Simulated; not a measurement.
Calculated with an electronic-structure code (gas phase, PBE0-D4/def2-TZVP geometries, no zero-point term in ΔE). CCSD(T)/CBS adds triple-zeta CCSD(T) − MP2 to the extrapolated MP2 energy (def2 sets, frozen cores). DFT in def2-TZVPP. B3LYP here is the variant with VWN-RPA as its local correlation; programs differ in this. def2 core potentials past Kr. For Nb outer-core shells are correlated without core-valence functions, which leaves a few kJ/mol of doubt a bond. One conformer a species, not always the lowest.

Consider the redistribution: `[F][Nb]([F])(=[S])[Cl]` + `CO[Si](C)(O)F` → `[CH3][Nb]([F])(=[S])[Cl]` + `CO[Si](O)(F)F`.

Q: Is it downhill or uphill in electronic energy at CCSD(T)/CBS, and by how much? (Estimate.)

A: the program gave: Uphill: ΔE = +13.1 kJ/mol.

Q: What do these levels give: PBE-D4, r2SCAN-D4, B3LYP-D4, ωB97X-V, B2PLYP, PBE, HF/def2-TZVPP, MP2/def2-TZVPP, SCS-MP2/def2-TZVPP, CCSD(T)/def2-TZVPP, MP2/CBS(def2), CCSD/CBS(def2)? (An estimate is asked.)

A: The calculation gave: PBE-D4 41.4, r2SCAN-D4 31.4, B3LYP-D4 29.2, ωB97X-V 33.0, B2PLYP 24.8, PBE 41.3, HF/def2-TZVPP 5.6, MP2/def2-TZVPP 14.3, SCS-MP2/def2-TZVPP 14.2, CCSD(T)/def2-TZVPP 15.2, MP2/CBS(def2) 12.2, CCSD/CBS(def2) 8.7 kJ/mol.

Largest T1 diagnostic among the species: 0.023, so the coupled-cluster value is less sure than usual.

From PBE to PBE0 (25 % exact exchange), in def2-TZVPP and without D4, ΔE moves by −11.8 kJ/mol. In def2-TZVPP, CCSD(T) changes the Hartree–Fock value by +9.6 kJ/mol (the triples alone add +4.5 kJ/mol) and MP2 changes it by +8.6 kJ/mol.

Wall-clock times of runs on species here (5 to 13 atoms): PBE-D4/def2-TZVPP single point (4 runs), 2 to 3.4 s each on 2 to 4 threads, plus one NVIDIA H100 GPU for one of the runs; CCSD(T)/def2-TZVPP single point (4 runs), 4.1 s to 4.5 min each on 2 to 4 threads, plus one NVIDIA H100 GPU for one of the runs. They ran on various AMD EPYC and Arm Neoverse processors (where recorded). Some hosts and some GPUs were shared with other jobs. The program was a development build.
